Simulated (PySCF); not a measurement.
**Correlation energy of Rn⁺ (radon, charge +1)**

[Xe] 4f14 5d10 6s1 6p6, 2S determinant (an excited configuration). Computed with PySCF 2.14 in x2c-TZVPPall (11s7p6d3f, 83 functions), with scalar relativity by spin-free X2C-1e. Frozen: [Xe] 4f14 5d10; 7 electrons correlated.

```csv
level,correlation energy (mhartree)
CCSD,-255.20
(T),-36.76
CCSD(T),-291.96
```

Diagnostics: T1 = 0.018, D1 = 0.0324, largest double amplitude 0.316.

A double-excitation amplitude exceeds 0.15, a sign of near-degeneracy.

Cost of the coupled-cluster step: of the order of 4 core-seconds, for 7 correlated electrons.

Iterations:

```
CC2 = 0
CCSD nocc = (np.int64(4), np.int64(3)), nmo = (44, 44)
frozen orbitals [[0, 1, 2, 3, 4, 5, 6, 7, 8, 9, 10, 11, 12, 13, 14, 15, 16, 17, 18, 19, 20, 21, 22, 23, 24, 25, 26, 27, 28, 29, 30, 31, 32, 33, 34, 35, 36, 37, 38], [0, 1, 2, 3, 4, 5, 6, 7, 8, 9, 10, 11, 12, 13, 14, 15, 16, 17, 18, 19, 20, 21, 22, 23, 24, 25, 26, 27, 28, 29, 30, 31, 32, 33, 34, 35, 36, 37, 38]]
max_cycle = 100
direct = 0
conv_tol = 1e-08
conv_tol_normt = 1e-06
diis_space = 8
diis_start_cycle = 0
Init t2, MP2 energy = -0.166618763859843
Init E_corr(UCCSD) = -0.166618763875654
cycle = 1  E_corr(UCCSD) = -0.200980760858899  dE = -0.034361997  norm(t1,t2) = 0.196925
cycle = 2  E_corr(UCCSD) = -0.221405442918993  dE = -0.0204246821  norm(t1,t2) = 0.147905
cycle = 3  E_corr(UCCSD) = -0.263740698296673  dE = -0.0423352554  norm(t1,t2) = 0.104073
cycle = 4  E_corr(UCCSD) = -0.246223867049998  dE = 0.0175168312  norm(t1,t2) = 0.0303044
cycle = 5  E_corr(UCCSD) = -0.252354430912096  dE = -0.00613056386  norm(t1,t2) = 0.0294163
cycle = 6  E_corr(UCCSD) = -0.255544224667228  dE = -0.00318979376  norm(t1,t2) = 0.00964479
cycle = 7  E_corr(UCCSD) = -0.255378053259501  dE = 0.000166171408  norm(t1,t2) = 0.00124985
cycle = 8  E_corr(UCCSD) = -0.255185473888956  dE = 0.000192579371  norm(t1,t2) = 0.000632191
cycle = 9  E_corr(UCCSD) = -0.255195405095836  dE = -9.93120688e-06  norm(t1,t2) = 3.62895e-05
cycle = 10  E_corr(UCCSD) = -0.255195013457059  dE = 3.91638777e-07  norm(t1,t2) = 2.44827e-06
cycle = 11  E_corr(UCCSD) = -0.255195442355863  dE = -4.28898804e-07  norm(t1,t2) = 1.38866e-06
cycle = 12  E_corr(UCCSD) = -0.255195411381598  dE = 3.09742645e-08  norm(t1,t2) = 1.41614e-07
cycle = 13  E_corr(UCCSD) = -0.255195407219502  dE = 4.16209645e-09  norm(t1,t2) = 2.16126e-08
UCCSD converged
E(UCCSD) = -23555.27933682374  E_corr = -0.2551954072195016
UCCSD(T) correction = -0.0367641868493229
```
